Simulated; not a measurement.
Species: Rf4+. Configuration: [Xe] 4f14 5d10 5f14 6s1 6p6 6d1 (not the ground configuration). Method: scalar-relativistic Kohn-Sham, SOGGA, spin-polarised, spherical densities, point nucleus; open shells are filled with parallel spins first (spin-orbit coupling, left out, can overturn this in heavy ions); computed with a radial shooting solver on a logarithmic mesh with Libxc functionals.

Local quantities along the radius. ELF = 1/(1 + alpha^2) is the electron localisation function; alpha = (tau - tau_W)/tau_unif compares the Pauli kinetic energy density with that of the uniform gas (summed over spins). tau is taken from the large components.

r (bohr),ELF,alpha
0.0007706,1.000,0.01559
0.001044,1.000,0.01908
0.001427,0.999,0.02444
0.001934,0.999,0.03272
0.002642,0.998,0.04728
0.00358,0.995,0.07374
0.004891,0.983,0.1300
0.006629,0.939,0.2550
0.009056,0.761,0.5607
0.01227,0.444,1.118
0.01663,0.339,1.397
0.02272,0.540,0.9224
0.0308,0.739,0.5943
0.04207,0.670,0.7025
0.05702,0.378,1.284
0.0779,0.483,1.035
0.1056,0.699,0.6567
0.1442,0.433,1.145
0.1955,0.438,1.133
0.267,0.711,0.6380
0.3619,0.408,1.204
0.4944,0.444,1.119
0.6701,0.640,0.7502
0.9155,0.455,1.095
1.241,0.467,1.069
1.695,0.444,1.119
2.297,0.165,2.252
3.138,0.020,7.007
4.253,0.001,27.29
5.811,0.000,264.4

On this mesh the ELF has minima near r = 0.017, 0.067, 0.17, 0.42, 1.1 bohr, which separate the shells, and maxima near 0.036 (0.74), 0.11 (0.70), 0.27 (0.71), 0.67 (0.64), 1.4 (0.49).

The run behind this took 0.39 s of wall time on one thread (processor not recorded).
